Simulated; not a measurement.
The numbers below are computed, except where a source is named.
All-electron atom: Nb3+ in [Ar] 3d10 4s1.75 4p6 4d2 5d0.25 (fractional occupations, a model configuration).

Code: a radial shooting solver on a logarithmic mesh with Libxc functionals. Model: scalar-relativistic Kohn-Sham, LDA (Slater exchange, Perdew-Wang correlation), spin-polarised, spherical densities, point nucleus; open shells are filled with parallel spins first (spin-orbit coupling, left out, can overturn this in heavy ions).

Energy parts (eV):
| part | energy |
|---|---|
| total | -103761.806 |
| kinetic | 106808.107 |
| electron-nucleus | -248821.462 |
| Hartree | 41341.356 |
| exchange-correlation | -3089.807 |

Orbitals (lengths in bohr, moments of r in powers of bohr; <r^-3> diverges for s and p1/2; r(max) is where P^2 peaks; r(90%) holds 90 % of the orbital's charge):
orbital  occ.  eigenvalue (eV)  r(90%)  <r^-3>   r(max)      <r^4>
1s up       1        -18816.48  0.0647       -  0.02352  8.017e-06
1s down     1        -18816.42  0.0647       -  0.02352  8.017e-06
2s up       1        -2662.576   0.244       -   0.1334   0.001499
2s down     1        -2662.285   0.244       -   0.1334   0.001499
2p up       3        -2382.979   0.225    2343   0.1065   0.001073
2p down     3        -2382.744   0.225    2344   0.1065   0.001073
3s up       1        -472.3882   0.657       -   0.3960    0.07939
3s down     1        -472.1379   0.657       -   0.3960    0.07926
3p up       3        -381.0190   0.676   384.1   0.3895    0.08831
3p down     3        -380.7484   0.675   384.2   0.3895    0.08809
3d up       5        -231.1935   0.695   50.57   0.3337     0.1003
3d down     5        -230.8487   0.694   50.60   0.3338    0.09974
4s up       1         -92.1703    1.66       -    1.025      3.271
4s down  0.75         -90.5443    1.66       -    1.023      3.247
4p up       3         -67.7816    1.87   56.02    1.111      5.177
4p down     3         -66.0719    1.86   56.49    1.108      5.162
4d up       2         -33.3763    2.57   4.429    1.384      18.45
4d down     0         -31.6390    2.60   4.410    1.382      19.26
5d up    0.25         -13.4645    6.25  0.8454    4.096      653.0
5d down     0         -12.7877    6.45  0.7880    4.201      739.4

The highest occupied level is 5d up at -13.464 eV. The configuration is held as typed, so some empty levels lie below it. Spin moment in Bohr magnetons: 2.5.

The run behind this took 0.28 s of wall time on one thread of Arm Neoverse N1. The host was shared with other jobs, which can slow a run.
